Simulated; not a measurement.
Reaction (redistribution): `C=CB[SeH]` + `O=C1C[SiH]1[SiH2]O` → `C=CB(O)[SeH]` + `O=C1C[SiH]1[SiH3]`

Isolated molecules relaxed with PBE0-D4/def2-TZVP; ΔE leaves out vibrations. CBS: MP2 limit from def2 TZ/QZ plus the TZ coupled-cluster correction, frozen cores. DFT in def2-TZVPP. B3LYP here is the variant with VWN-RPA as its local correlation; programs differ in this. For Se outer-core shells are correlated without core-valence functions, which leaves a few kJ/mol of doubt a bond. Scalar relativity is left out up to krypton. One conformer a species, not always the lowest.

```csv
level,ΔE (kJ/mol),difference from CCSD(T)/CBS
r2SCAN-D4,-31.5,-2.9
B2PLYP,-27.2,1.4
PBE,-33.4,-4.8
r2SCAN,-31.2,-2.6
B3LYP,-27.0,1.6
HF/def2-TZVPP,-21.8,6.8
SCS-MP2/def2-TZVPP,-27.2,1.4
CCSD/def2-TZVPP,-30.4,-1.8
MP2/CBS(def2),-26.0,2.6
CCSD/CBS(def2),-27.4,1.2
CCSD(T)/CBS,-28.6,0
```

Largest T1 diagnostic among the species: 0.017.

In def2-TZVPP, CCSD(T) changes the Hartree–Fock value by −9.8 kJ/mol (the triples alone add −1.2 kJ/mol) and MP2 changes it by −7.3 kJ/mol.

CCSD(T)/CBS has its own doubt, a few kJ/mol and more with outer-core shells, so smaller differences from it don't rank the levels.

Wall times of runs on species here (9 to 12 atoms): PBE0-D4/def2-TZVPP single point (4 runs), 2.7 to 3.8 s each; CCSD(T)/def2-TZVPP single point (4 runs), 79 s to 4.5 min each. They ran on 2 to 4 threads of various Arm Neoverse and Intel Xeon processors. The hosts were shared, so the times are rough. The program was a development build.
